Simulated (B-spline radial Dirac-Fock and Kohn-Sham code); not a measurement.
Binding energies of Ds⁶⁶⁺ at several levels of theory

System: darmstadtium as Ds⁶⁶⁺, configuration [Kr] 4d8 (predicted ground configuration).

The density-functional columns are spherical, spin-unpolarised Dirac-Kohn-Sham results without Breit or QED terms: −ε is minus the orbital energy of the initial state and ΔSCF the difference of two total energies. The reference in the last column comes from multi-electron Dirac-Fock with separately optimised hole states, Breit and Lamb-shift corrections added in first order. All numbers are from a radial finite-basis atomic code, in eV; a selection of levels is shown. The Kohn-Sham columns are given as differences from the reference. For the 1s level of heavy atoms much of the gap between ΔSCF and the reference is the Breit and QED part, -1416.8 eV here; for other levels the error of the functional can be larger.

```csv
level,LDA −ε − DF,LDA ΔSCF − DF,Dirac-Fock
K (1s),+334.9,+1451.3,185665.7
L1 (2s),-204.4,+49.1,40782.3
L2 (2p1/2),-76.7,+255.5,39711.7
L3 (2p3/2),-195.2,+36.0,30049.5
M1 (3s),-160.4,-61.3,13755.4
M2 (3p1/2),-121.0,-13.9,13263.8
M3 (3p3/2),-127.5,-39.0,10867.1
N1 (4s),-78.7,-27.4,6284.8
N2 (4p1/2),-56.4,-3.8,6051.5
N3 (4p3/2),-62.1,-16.1,5257.7
"N4,5 (4d)",-41.5,+5.9,4832.8
```

Values without a named source are computed, but for edge energies of neutral atoms, which are taken from tables.
